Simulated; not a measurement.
Reaction (ligand exchange at the Sn–C bond): `C=[CH][SnH]([CH3])[F]` + ethanol → `CC[O][SnH]([CH3])[F]` + ethylene

Calculated with an electronic-structure code (gas phase, PBE0-D4/def2-TZVP geometries, no zero-point term in ΔE). CCSD(T)/CBS is the MP2 limit (def2-TZVPP, def2-QZVPP) plus CCSD(T) − MP2 in def2-TZVPP, frozen cores. This one scheme is used for every species. Functionals use def2-TZVPP. B3LYP here is the variant with VWN-RPA as its local correlation; programs differ in this. Elements past krypton have def2 core potentials. For Sn outer-core shells are correlated without core-valence functions, which leaves a few kJ/mol of doubt a bond. Each species was taken in one conformer, which may not be the lowest.

`C=[CH][SnH]([CH3])[F]`:

Z-matrix (Å, degrees):
```
Sn
C 1 2.117
F 1 1.936 2 105.3
C 1 2.126 2 112.4 3 -113.6
H 1 1.708 2 114.2 3 112.4
C 2 1.328 1 121.7 3 119.1
H 2 1.087 1 119.1 3 -61.1
H 4 1.090 1 109.5 2 50.6
H 4 1.091 1 110.7 2 -70.1
H 4 1.090 1 109.1 2 169.9
H 6 1.088 2 121.9 1 179.9
H 6 1.087 2 122.5 1 -0.4
```

`CCO`:

```xyz
9

C    -0.583    0.516    0.477
C     0.224   -0.629   -0.096
O     0.788   -0.327   -1.356
H    -1.044    0.229    1.426
H    -1.373    0.814   -0.216
H     0.050    1.388    0.668
H    -0.417   -1.497   -0.264
H     1.003   -0.937    0.616
H     1.354    0.443   -1.255
```

`CC[O][SnH]([CH3])[F]`:

Cartesian coordinates in Å:
```
C 2.347 0.252 -0.574
C 1.531 -0.841 0.082
O 0.167 -0.812 -0.279
Sn -1.046 0.626 0.242
C -2.986 -0.192 0.058
F -0.678 0.882 2.119
H 2.032 1.244 -0.236
H 2.242 0.211 -1.661
H 3.405 0.142 -0.325
H 1.644 -0.787 1.173
H 1.911 -1.821 -0.230
H -0.635 2.122 -0.464
H -2.973 -0.943 -0.732
H -3.715 0.582 -0.178
H -3.245 -0.664 1.005
```

`C=C`:

Z-matrix (Å, degrees):
```
C
C 1 1.323
H 1 1.085 2 121.7
H 1 1.085 2 121.7 3 -180.0
H 2 1.085 1 121.7 3 -0.0
H 2 1.085 1 121.7 3 -180.0
```

```csv
level,ΔE (kcal/mol),difference from CCSD(T)/CBS
PBE-D4,-10.1,0.7
r2SCAN-D4,-11.4,-0.6
B3LYP-D4,-11.5,-0.7
ωB97X-V,-11.0,-0.2
ωB97M-V,-10.4,0.4
B2PLYP,-11.1,-0.3
r2SCAN,-11.3,-0.5
B3LYP,-11.0,-0.2
HF/def2-TZVPP,-11.2,-0.4
SCS-MP2/def2-TZVPP,-10.4,0.4
CCSD/def2-TZVPP,-9.9,0.9
CCSD(T)/def2-TZVPP,-10.0,0.8
HF/def2-QZVPP,-11.6,-0.8
MP2/def2-QZVPP,-10.4,0.4
MP2/CBS(def2),-10.6,0.2
CCSD/CBS(def2),-10.7,0.1
CCSD(T)/CBS,-10.8,0
```

Largest T1 diagnostic among the species: 0.013.

From PBE to PBE0 (25 % exact exchange), in def2-TZVPP and without D4, ΔE moves by +0.7 kcal/mol. In def2-TZVPP, CCSD(T) changes the Hartree–Fock value by +1.3 kcal/mol (the triples alone add −0.1 kcal/mol) and MP2 changes it by +1.5 kcal/mol.

CCSD(T)/CBS has its own doubt, a few kJ/mol and more with outer-core shells, so smaller differences from it don't rank the levels.

Wall-clock times of runs on species here (6 to 15 atoms): PBE-D4/def2-TZVPP single point (4 runs), 0.65 to 4.6 s each on 2 to 4 threads, plus one NVIDIA H100 GPU for one of the runs; B3LYP-D4/def2-TZVPP single point (4 runs), 0.85 to 10 s each on 2 to 4 threads, plus one NVIDIA H100 GPU for one of the runs; B97M-V/def2-TZVPP single point (3 runs), 1.6 to 5.5 s each on 2 to 4 threads; CCSD(T)/def2-QZVPP single point, 7 s on one NVIDIA H100 GPU, with 2 threads; PBE0-D4/def2-TZVP relaxation (4 runs), 2.9 to 73 s each on 2 to 4 threads, plus one NVIDIA H100 GPU for one of the runs; PBE0-D4/def2-TZVP vibrational analysis (3 runs), 12 to 77 s each on 2 to 4 threads. They ran on AMD EPYC 7R13 or AMD EPYC 9R45 (where recorded). Some hosts and some GPUs were shared with other jobs. The program was a development build.
